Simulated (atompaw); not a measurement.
**Logarithmic derivatives: La, PAW (atompaw)**

La (Z = 57), PAW, made with atompaw 4.2.0.5 (LDA (PW92), scalar-relativistic). Core [Kr] 4d10, reference 4f0 5s2 5p6 5d1 6s1 6p0 (charge +1). Waves: 5s (bound): rc 2.25 bohr; 6s (bound): rc 2.25 bohr; 5p (bound): rc 3.00 bohr; 6p (bound, empty): rc 3.00 bohr; 5d (bound): rc 2.70 bohr; 5d channel at 0.45 Ry: rc 2.70 bohr; 4f (bound, empty): rc 1.20 bohr; 4f channel at 1.3 Ry: rc 1.20 bohr. Local part: bessel scheme, radius 2.30 bohr. Core correction: smooth core density matched at 1.50 bohr. Augmentation charge: sinc compensation charge, radius 2.95 bohr; PAW radius 3.00 bohr; waves and projectors: custom polynom vanderbiltortho.

The phase is arctan(r·u′/u) with u = r·R(r), unwrapped; energies in Ry, scanned from -5 to 5 Ry. A pole is an energy at which the radial function vanishes at the test radius. The pseudo phase is shifted by a multiple of π to meet the all-electron one at the reference energy, and phase errors are pseudo minus all-electron; the curves can meet again beyond the range given. Levels narrower than the energy grid can be missing from the lists of poles.

```json
{"channel": "s", "radius (bohr)": "3.00", "reference energy (Ry)": "-0.63", "poles, all-electron": "-3.20, 2.48", "poles, pseudo": "-3.20, 2.47", "unbroken range about the reference energy with phases within 0.05 rad": "the whole range", "phase error 1 Ry above the reference energy (rad)": "-0.000"}
{"channel": "p", "radius (bohr)": "3.00", "reference energy (Ry)": "-0.41", "poles, all-electron": "-1.84, 3.70", "poles, pseudo": "-1.84, 3.47", "unbroken range about the reference energy with phases within 0.05 rad": "below 4.9", "phase error 1 Ry above the reference energy (rad)": "-0.008"}
{"channel": "d", "radius (bohr)": "3.00", "reference energy (Ry)": "-0.64", "poles, all-electron": "0.21", "poles, pseudo": "0.21", "unbroken range about the reference energy with phases within 0.05 rad": "the whole range", "phase error 1 Ry above the reference energy (rad)": "+0.000"}
{"channel": "f", "radius (bohr)": "3.00", "reference energy (Ry)": "-0.77", "poles, all-electron": "-0.71, 2.81", "poles, pseudo": "-0.71, 2.83", "unbroken range about the reference energy with phases within 0.05 rad": "below 4.6", "phase error 1 Ry above the reference energy (rad)": "+0.001"}
```

Phases in the f channel:

```csv
E (Ry),all-electron,pseudo
-5.00,1.422,1.422
-4.76,1.418,1.418
-4.52,1.414,1.414
-4.28,1.409,1.409
-4.04,1.405,1.405
-3.80,1.399,1.399
-3.56,1.394,1.394
-3.32,1.387,1.387
-3.08,1.380,1.380
-2.84,1.372,1.372
-2.60,1.363,1.363
-2.36,1.352,1.352
-2.12,1.339,1.339
-1.88,1.323,1.323
-1.64,1.303,1.303
-1.40,1.273,1.273
-1.16,1.220,1.220
-0.92,1.014,1.015
-0.68,-1.643,-1.642
-0.44,-1.832,-1.832
-0.20,-1.913,-1.913
0.04,-1.998,-1.997
0.28,-2.116,-2.116
0.52,-2.317,-2.316
0.76,-2.710,-2.709
1.00,-3.388,-3.388
1.24,-3.977,-3.977
1.48,-4.282,-4.282
1.72,-4.443,-4.443
1.96,-4.540,-4.539
2.20,-4.605,-4.604
2.44,-4.654,-4.653
2.68,-4.693,-4.691
2.92,-4.726,-4.724
3.16,-4.757,-4.754
3.40,-4.787,-4.782
3.64,-4.819,-4.812
3.88,-4.854,-4.843
4.12,-4.896,-4.880
4.36,-4.952,-4.925
4.60,-5.034,-4.986
4.84,-5.171,-5.077
```

Cost: the atompaw run behind this needed 86 s (wall time) on one thread (processor not recorded).
